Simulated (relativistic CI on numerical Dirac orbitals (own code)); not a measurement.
# Sg4+: q coefficients and field-shift factors

These numbers are calculated, not measured: Dirac-Coulomb-Breit CI, separate exchange-only KLI orbitals for each configuration, valence Slater integrals scaled by 0.85, P86 correlation energy added to each configuration, derivatives by finite differences, QED left out (own radial code, finite nucleus).

CI space (outside the closed core [Rn] 5f14): 6d², 6d7s, 7s², 6d7p, 6d6f, 7s7p, 6f², 6d7d. Levels of other configurations are missing.

With x = (α/α₀)² − 1 an excitation energy changes as ω = ω₀ + qx; K = 2q/ω₀ is the relative enhancement. Terms are leading LS components, so labels can repeat. The field-shift factor is F = δν/δ⟨r²⟩ for the transition from the lowest level.

Lowest level 6d² ³F2.

| Level | ω₀ (cm⁻¹) | q (cm⁻¹) | K | F (GHz/fm²) |
| --- | --- | --- | --- | --- |
| 6d² ³F3 | 11315.4 | 9645 | 1.7 | 8.47 |
| 6d² ³P0 | 12848.3 | 1.496 | 0.000233 | 10.1 |
| 6d² ¹D2 | 16148.9 | -6900 | -0.855 | 103 |
| 6d² ³F4 | 18399.8 | 11720 | 1.27 | 14.4 |
| 6d² ³P1 | 20437.9 | 9180 | 0.898 | 10.8 |
| 6d7s ³D1 | 24168.1 | -109300 | -9.05 | 662 |
| 6d7s ³D2 | 26462.0 | -71590 | -5.41 | 470 |
| 6d² ¹G4 | 29732.6 | 15480 | 1.04 | 24.9 |
| 6d² ³P2 | 31095.2 | -23900 | -1.54 | 247 |
| 6d7s ³D3 | 37506.8 | -101300 | -5.4 | 687 |
| 6d² ¹S0 | 41748.1 | -63310 | -3.03 | 471 |
| 6d7s ¹D2 | 50091.6 | -71500 | -2.85 | 507 |
| 7s² ¹S0 | 66562.9 | -138300 | -4.16 | 879 |
| 6d7p ³F°2 | 86068.5 | -81590 | -1.9 | 151 |
| 6d7p ³D°1 | 91232.0 | -84570 | -1.85 | 194 |
| 6d7p ³P°2 | 103771.7 | -67440 | -1.3 | 164 |
| 6d7p ³F°3 | 105057.0 | -64980 | -1.24 | 160 |
| 7s7p ³P°0 | 107432.4 | -185500 | -3.45 | 775 |
| 7s7p ³P°1 | 114251.7 | -148700 | -2.6 | 630 |
| 6d7p ³D°2 | 121574.0 | -19550 | -0.322 | 65.9 |
| 6d7p ³F°3 | 125432.7 | -19430 | -0.31 | 68.4 |
| 6d7p ³P°1 | 127151.6 | -45270 | -0.712 | 197 |
| 6d7p ³P°0 | 128133.6 | -27100 | -0.423 | 110 |

At this charge configurations can still be misplaced by up to about 7 % of their energy. Levels and lines within the n = 5 or 6 shells can be off by up to 10 % or somewhat more, and those that change n by about 2 %, since core polarisation is missing.
